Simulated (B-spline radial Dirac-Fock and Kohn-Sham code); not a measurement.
**Es: input and output of one calculation**

ΔSCF core binding energies without Breit or QED terms, calculated with a B-spline atomic structure program. Keys: rel is the Hamiltonian (dirac, or spin-free x2c and nr, where L3 and M5 stand for the whole 2p and 3d shells), method is hf or an exchange,correlation pair (spin-unpolarised, also for the hole states), nuc the nuclear model, radius_factor scales its radius, rmax is the box in bohr, h the logarithmic mesh step, order the B-spline order, points the quadrature points per cell, c_factor scales the speed of light, and damp, ndamp, maxit and tol steer the iteration. The run stops when the commutator error falls below 10·tol·max(1, Z/10), or the numerical noise floor, and the energy has settled to about 1e-8 Ha; the virial ratio is −V/T.

Input (task.json):

```json
{"items": [{"Z": 99, "q": 0, "cfg": [[1, 0, 2], [2, 0, 2], [2, 1, 6], [3, 0, 2], [3, 1, 6], [3, 2, 10], [4, 0, 2], [4, 1, 6], [4, 2, 10], [4, 3, 14], [5, 0, 2], [5, 1, 6], [5, 2, 10], [5, 3, 11], [6, 0, 2], [6, 1, 6], [7, 0, 2]], "A": 252, "rrms": 5.8505, "do": "settings", "holes": ["K", "L3", "M5"],
  "settings": [{"rel": "dirac", "method": "hf", "nuc": "fermi", "radius_factor": 0.8, "rmax": 45.0, "h": 0.12, "order": 5, "points": 10, "c_factor": 1.0, "maxit": 60, "damp": 0.5, "ndamp": 3, "tol": 1e-08}]}]}
```

Command: `python xray2_run.py task.json out`

Ground-state iterations:

```
iter   energy (Ha)        error
   1   -33959.73166594  2.08e+00
   2   -33961.98424785  1.22e-01
   3   -33962.51409348  4.04e-02
   4   -33962.53816982  1.79e-02
   5   -33962.54000083  3.99e-03
   6   -33962.54027903  1.41e-03
   7   -33962.54045591  5.52e-04
   8   -33962.54049280  5.19e-05
   9   -33962.54049396  1.17e-05
  10   -33962.54049403  4.20e-06
  11   -33962.54049404  1.82e-07
```

The ground state converged in 11 iterations, with total energy -33962.54049 Ha, virial ratio 1.78178 and highest orbital energy -5.48 eV. ΔSCF binding energies: K (1s) 139454.2 eV, L3 (2p3/2) 20461.3 eV, M5 (3d5/2) 4382.5 eV.
